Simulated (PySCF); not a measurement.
Work out the structure from these simulated measurements.

Formula: C8H21GaSe.

* Triplet: lowest triplet excitation (Tamm–Dancoff): 4.91 eV [TDA PBE0/def2-SVPD]
* Rotational structure: rotational constants A, B, C: 0.771, 0.550, 0.509 GHz [PBE0-D3(BJ)/def2-SVP]
* UV, strongest line: among the 15 lowest singlet transitions: S10 at 6.08 eV (204 nm, f = 0.050) [TDDFT PBE0/def2-SVPD]
* 13C NMR: chemical shifts (computed TMS as zero) by class: 16.4 (2 C), 14.8 (3 C), 6.0 (3 C) ppm [GIAO B3LYP/pcSseg-1 (pcSseg-2 on Ga)]
* NMR, other nuclei: isotropic shieldings of nuclei other than C and H, by class: 1289 (1 Ga), 1700 (1 Se) ppm [GIAO B3LYP/pcSseg-1 (pcSseg-2 on Ga)]
* Dipole: 3.62 D [PBE0/def2-SVPD]
* UV, first state: lowest singlet excitation: 5.11 eV (243 nm, f = 0.004) [TDDFT PBE0/def2-SVPD]
* Polarisability: 158.0 au [PBE0/def2-SVPD]
* 1H NMR: chemical shifts (computed TMS as zero) by class: 1.83 (6 H), 1.12 (9 H), 0.28 (6 H) ppm [GIAO B3LYP/pcSseg-1 (pcSseg-2 on Ga)]

The electronic properties come from PySCF, for the isolated species, density fitting. Levels stand in brackets. NMR shifts are as computed; neighbouring signals can stand in another order in a measured spectrum. One conformer (not necessarily the lowest) at the PBE0-D3(BJ)/def2-SVP geometry, without solvent, vibrations or thermal averaging. The calculation is non-relativistic and has no spin–orbit coupling, an omission that weighs most on gallium and selenium. NMR classes are plain means over equivalent atoms (diastereotopic ones count apart unless rotation or inversion swaps them), as if these changed places fast.

Problem. What is the compound? Reason from the data.

Solution. 8 carbons fall into 3 classes; from least to most shielded: carbon bonded to Se and 3 H (16.4 ppm, 2 C), carbon bonded to C and 3 H (14.8 ppm, 3 C, up to 6.5 ppm apart in this geometry), carbon bonded to C, Ga and 2 H (6.0 ppm, 3 C). Hydrogen classes from least to most shielded: 6 H on 2 like atoms (carbon bonded to Se and 3 H) (1.83 ppm), 9 H on 3 like atoms (carbon bonded to C and 3 H) (1.12 ppm, a mean of values up to 1.0 ppm apart in this geometry), 6 H on 3 like atoms (carbon bonded to C, Ga and 2 H) (0.28 ppm). The other shieldings belong to: 1289 ppm, gallium bonded to 3 C and Se; 1700 ppm, selenium bonded to 2 C and Ga. The optimised geometry has point group C1 and is an asymmetric top. Structure: `C[CH2][Ga]([CH2]C)([CH2]C)<-[Se](C)C` (Ga(SeMe2)Et3). The assignments are read from this structure; whether some other isomer fits the data as well wasn't checked. NMR values of atoms bound to Ga and Se lack the spin–orbit term that these neighbours bring.

Wall-clock times with 31 atoms in the input: B3LYP/pcSseg-1 Ga:pcSseg-2 NMR shielding, 58 s; TDDFT PBE0/def2-SVPD, 2 min; PBE0-D3(BJ)/def2-SVP geometry optimisation, 4.9 min. They ran on 2 threads of AMD EPYC 9R45. This isn't a like-for-like benchmark. The hosts were shared with other jobs, which can slow a run.
